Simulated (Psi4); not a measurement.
Psi4 was given this input:
```
memory 2 GB

molecule mol {
-1 1
  O    -0.676534    0.120809    1.218495
  C    -0.061269    0.128940    0.108473
  C     0.326122    1.211839   -0.611460
  C     0.290182   -1.256711   -0.499632
  H     0.903076   -1.822173    0.205539
  H     0.125148    2.217325   -0.269084
  H     0.850117    1.122950   -1.554894
  H     0.830138   -1.163729   -1.442472
  H    -0.626420   -1.825252   -0.671333
}

set basis cc-pvdz
set reference rks
set scf_type pk
set puream true
set d_convergence 1e-8
set dft_radial_points 99
set dft_spherical_points 590

energy('wb97m-v')
print_variables()
```

Question: Estimate the total energy that Psi4 1.11 with WB97M-V/cc-pVDZ returns for this input.

Answer: -192.4525 Eh

Question: Predict the number of basis functions from WB97M-V/cc-pVDZ.

Answer: 81

Question: Estimate the nuclear repulsion energy that WB97M-V/cc-pVDZ returns for this input.

Answer: 112.0037 Eh

cc-pVDZ has no diffuse functions, so the total energy of this anion is far from the basis-set limit.
